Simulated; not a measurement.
Two isomers of C4H9Al: A = `CC/C=[CH]/[AlH2]`, B = `C=[CH][Al]([CH3])[CH3]`.

Gas-phase electronic energies from the program, PBE0-D4/def2-TZVP geometries. CBS: MP2 limit from def2 TZ/QZ plus the TZ coupled-cluster correction, frozen cores. Functionals use def2-TZVPP. One conformer a species, not always the lowest.

(1) Which is lower in electronic energy at CCSD(T)/CBS, and by how much? (Estimate.)

(2) Give E(B) − E(A) in kcal/mol with HF/def2-TZVPP, B2PLYP, r2SCAN-D4, CCSD(T)/def2-TZVPP, CCSD/def2-TZVPP, ωB97M-V, PBE0-D4. (An estimate is asked.)

Largest T1 diagnostic: 0.010.

Results:

(1) The program gave: B, by 17.4 kcal/mol.

(2) Computed: HF/def2-TZVPP -13.5, B2PLYP -17.3, r2SCAN-D4 -18.3, CCSD(T)/def2-TZVPP -16.7, CCSD/def2-TZVPP -16.5, ωB97M-V -17.8, PBE0-D4 -16.7. None reverses the order clearly.

In def2-TZVPP, CCSD(T) changes the Hartree–Fock value by −3.2 kcal/mol (the triples alone add −0.2 kcal/mol) and MP2 changes it by −3.5 kcal/mol.

Wall times of runs on species here (14 atoms): PBE0-D4/def2-TZVPP single point (2 runs), 2.7 to 3.4 s each; CCSD(T)/def2-TZVPP single point (2 runs), 2.8 to 3.8 min each. They ran on 4 threads of Arm Neoverse V1 or Arm Neoverse V2. The hosts were shared with other jobs. The program was a development build.
